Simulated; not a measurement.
Values are calculated unless marked as measured or tabulated.
Species: Lu2+. Configuration: [Xe] 4f14 6s1. Code: a radial shooting solver on a logarithmic mesh with Libxc functionals. Model: Dirac Kohn-Sham, BLYP, spin-unpolarised, spherical densities, point nucleus.

Normalised radial functions P(r) = r R(r) (large component), r in bohr:

```
   r/bohr * 4f5/2, o 6s1/2 (the largest magnitude, 1.18, reaches the edge; | marks zero, & curves that meet)
  0.00174                             *o
 0.002358                             *o
 0.003195                             *o
  0.00433                             *o
 0.005869                             *o
 0.007891                             *o
  0.01069                             *o
  0.01449                             *o
  0.01964                             &
  0.02662                             &
  0.03608                           o *
  0.04851                           o *
  0.06574                           o |*
  0.08909                             o *
   0.1207                             | o  *
   0.1636                             |  o     *
     0.22                             |o              *
   0.2982                          o  |                     *
   0.4041                        o    |                          *
   0.5477                             o                          *
   0.7422                             |     o               *
   0.9979                             |      o        *
    1.352                             |o        *
    1.833                    o        |    *
    2.484              o              | *
    3.367               o             |*
    4.526                     o       *
    6.134                           o *
    8.314                             &
```

4f5/2: eigenvalue -27.484 eV, 0 radial nodes, <r> = 0.712 bohr, 90 % of the charge inside 1.22 bohr. 6s1/2: eigenvalue -17.692 eV, 5 radial nodes at r = 0.0231, 0.0921, 0.239, 0.553, 1.40 bohr, <r> = 3.05 bohr, 90 % of the charge inside 4.39 bohr.

The calculation behind this took 0.25 s of wall time on one thread (processor not recorded).
